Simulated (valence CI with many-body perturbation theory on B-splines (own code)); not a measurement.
Ladder of approximations for Rg⁶¹⁺

Computed by relativistic CI+MBPT: four valence electrons over a frozen Dirac-Fock core [Kr] 4d10, a basis of 8 s, 8 p, 9 d, 9 f, 6 g, 3 h, 2 i functions for each j, with the one-electron correlation potential Σ1, the two-electron term Σ2, the three-electron term Σ3, Breit, model QED; selected CI, second order for the rest (own B-spline code, finite nucleus).

No measured spectrum was set against this ion. As an estimate, large intervals hold to a few tenths of a per cent, small ones and those within an open d or f shell to about a per cent. Only levels of the ground parity were solved; by the run's estimate the other parity begins above the list, which can be wrong where configurations are misplaced. The start configuration was taken from a lighter ion of the sequence.

Each rung adds one term. CI alone is the Dirac-Coulomb CI over the frozen core; QED comes last and gives the full result, which names the levels. Energies are above (4f5/2^4) J=4 on the same rung, in cm⁻¹.

Levels are named by their leading jj configuration (3d3/2^4 stands for four electrons in 3d with j = 3/2), which in mixed levels can hold well under half, so a name can repeat and another be missing. Letters in brackets count levels of one name in rising energy.

```
                  Level  CI alone    + Σ1    + Σ2    + Σ3  + Breit    Full
          (4f5/2^4) J=2     57661   57691   53915   54847    58179   58169
          (4f5/2^4) J=0    189265  189445  181597  182389   189621  189647
(4f5/2^3 4f7/2) J=5 [a]    301451  303316  307393  307582   297501  298679
(4f5/2^3 4f7/2) J=4 [a]    333337  335199  337653  337963   329643  330801
(4f5/2^3 4f7/2) J=1 [a]    346379  348267  349436  350531   345624  346794
(4f5/2^3 4f7/2) J=6 [a]    362247  364196  367246  367287   351852  353053
    (4f5/2^3 4f7/2) J=7    371812  373739  376353  376318   358134  359315
(4f5/2^3 4f7/2) J=3 [a]    365418  367322  368676  369351   361293  362461
    (4f5/2^3 4f7/2) J=8    378900  380818  383463  383760   362356  363528
(4f5/2^3 4f7/2) J=2 [a]    369411  371317  371420  372190   365678  366847
(4f5/2^3 4f7/2) J=3 [b]    377516  379433  378748  379904   374035  375208
(4f5/2^3 4f7/2) J=2 [b]    394679  396635  397094  396696   389664  390856
(4f5/2^3 4f7/2) J=5 [b]    421801  423780  423135  423488   411414  412605
(4f5/2^3 4f7/2) J=4 [b]    456234  458234  454653  456992   446915  448103
(4f5/2^3 4f7/2) J=1 [b]    478964  480995  476608  477779   475975  477175
(4f5/2^3 4f7/2) J=6 [b]    520010  522103  518182  519157   505767  506983
(4f5/2^3 4f7/2) J=4 [c]    516634  518785  514738  515455   506742  508002
(4f5/2^3 4f7/2) J=3 [c]    550523  552691  545988  547665   541301  542552
(4f5/2^3 4f7/2) J=5 [c]    554084  556305  550575  551577   541427  542712
```

How does the ionisation energy move along the ladder, and which term matters most?

CI alone 3914.3, + Σ1 3918.3, + Σ2 3930.2, + Σ3 3930.3, + Breit 3927.7, + QED 3928.1 eV. The largest step is Σ2, 11.9 eV.

Timing: the run behind this took 3.9 min (wall time) on one thread of Arm Neoverse V1. The host was shared with other jobs.
